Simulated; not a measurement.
Input (B3LYP-D3(BJ)/def2-TZVP):

Input:
```yaml
crystal:
  periodic: [false, false, false]
  atoms:
    - {symbol: C, position_ang: [0.87101664, -0.56717927, 0.00373800]}
    - {symbol: C, position_ang: [-0.37659565, -0.17745654, 0.04132116]}
    - {symbol: F, position_ang: [-1.38413608, -1.10613672, 0.16116482]}
    - {symbol: F, position_ang: [-1.05885246, 1.06006760, -0.01191683]}
    - {symbol: Cl, position_ang: [2.01371149, 0.80446521, -0.15498288]}
basis:
  gaussian:
    orbitals: def2-TZVP
hamiltonian:
  xc: b3lyp
  dispersion: d3bj
total_charge: -1
relax: {f_tol: 0.002, max_steps: 150}
```

End of the output:

```
reference -20033.10704493 eV, -736.2031049736 hartree; 24, 24 occupied and 137, 137 virtual orbitals, 935 factors
relax step   8: F+E_penalty+E_count = -20033.26786515 eV  Δ(F+E_penalty+E_count) = -5.591e-6 eV  max|allowed force component| = 4.107e-4 eV/Å  Δτ_max = 0.0008 Å  (36 SCF iters, accepted)
integrals: 0.07 GiB planned
935 factors; their error is unknown
mean field: 0.64 GiB planned
mean field -20033.10684840 eV, -736.2030977511 hartree, gradient 1.3e-5 eV, S^2 0.000000; 1 other end points of the search recorded, 0 dependent functions left out
the calculation of the forces begins
reference -20033.10704493 eV, -736.2031049736 hartree; 24, 24 occupied and 137, 137 virtual orbitals, 935 factors
Total energy: -20033.26806168 eV, -736.2090222300 hartree
Atom 0 at     0.875752    -0.601086     0.005973 Å, force    -0.000411     0.000043     0.000018 eV/Å
Atom 1 at    -0.384229    -0.202012     0.043495 Å, force     0.000395    -0.000155    -0.000117 eV/Å
Atom 2 at    -1.425007    -1.083952     0.161646 Å, force     0.000024     0.000098     0.000052 eV/Å
Atom 3 at    -0.979312     1.034196    -0.014189 Å, force    -0.000098    -0.000044     0.000024 eV/Å
Atom 4 at     1.977940     0.866614    -0.157601 Å, force     0.000089     0.000058     0.000022 eV/Å
Dipole moment:    -0.392183     0.414265    -0.009198 e Å
```

It need not be the lowest isomer of its formula. Whether it binds its extra electron was not tested at this geometry.
